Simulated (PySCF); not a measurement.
Ligand series L-Au-X. Isolated molecules, 0 K electronic values unless said otherwise. One relaxed conformer stands for each flexible species; it need not be the lowest. Multiplicities are imposed; where one is given, others were not computed.

The charge on the central atom (Mulliken) from two functionals at the same geometries (PBE-D3(BJ)/def2-SVP), both in PySCF: PBE-D3(BJ)/def2-TZVP and B3LYP-D3(BJ)/def2-TZVP. B3LYP has the VWN-RPA correlation part, as in Gaussian. 

```tsv
species	PBE-D3(BJ)/def2-TZVP (e)	B3LYP-D3(BJ)/def2-TZVP (e)
L = CO, X = H ([Au(CO)(H)])	0.09	0.14
L = CO, X = CN ([Au(CO)(CN)])	0.27	0.32
L = H2O, X = CH3 ([Au(H2O)(CH3)])	-0.01	0.05
L = H2O, X = CN ([Au(H2O)(CN)])	0.15	0.22
```

Over these rows, drawn at random from the members with no instability flagged (it was tested for open shells, ions and some series alone), PBE minus B3LYP-D3(BJ): mean -0.06 e, from -0.07 e to -0.04 e.
